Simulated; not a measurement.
Name a neutral molecule of C, N, O, Se, Si and H with LUMO energy (PBE0/def2-TZVPP) between -0.80 and -0.50 eV and LUMO energy (ωB97M-V/def2-TZVPP) between 1.05 and 1.35 eV (PBE0-D4/def2-TZVP geometry).

`N=C(O)[SiH2][SeH]` (-0.76 eV, 1.24 eV); `NC1O[SiH2][Se]1` (-0.62 eV, 1.27 eV). Other molecules can fit too; these were computed, each in one conformer that needn't be the lowest.

Wall times of runs on species here: PBE0-D4/def2-TZVP relaxation (2 runs), 36 to 83 s each. They ran on 4 threads of Arm Neoverse V1 or Arm Neoverse V2. Shared hosts; development build.
